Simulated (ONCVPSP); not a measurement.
## PBEsol ONCV dataset for iron, non-relativistic all-electron reference.

Fe, optimised norm-conserving Vanderbilt (ONCV), made with ONCVPSP 4.0.1 (PBEsol, non-relativistic). Core [Ar], reference 3d6 4s2. Waves: 4s: rc 1.95 bohr, ncon 3, nbas 7, qcut 3 1/bohr, 2 projectors, debl 0.8 Ha; p scattering state at 0.24 Ha: rc 1.55 bohr, ncon 5, nbas 9, qcut 4.9 1/bohr, 2 projectors, debl 2.2 Ha; 3d: rc 1.35 bohr, ncon 4, nbas 8, qcut 9.5 1/bohr, 2 projectors, debl 2.5 Ha. Local part: polynomial inside 0.95 bohr (lpopt 2, dvloc0 4 Ha). Core correction: polynomial model core, fcfact 0.6.

All-electron outer shells of the reference configuration (PBEsol, non-relativistic, ld1.x):

```
shell  level (eV)  outermost node (bohr)  outermost maximum (bohr)
   3p      -59.51                   0.30                      0.72
   3d       -7.80                      –                      0.71
   4s       -5.22                   1.02                      2.44
```

Q: Is a potential produced?

A: No. ONCVPSP 4.0.1 stopped with "optimize: ERROR ps0norm > uunorm, code will stop": the continuity conditions at rc already need more norm inside rc than the all-electron wave has, so norm conservation cannot be met. It happened in the p channel.

Cost: the ONCVPSP run behind this lasted 0.73 s of wall time on one thread (processor not recorded).
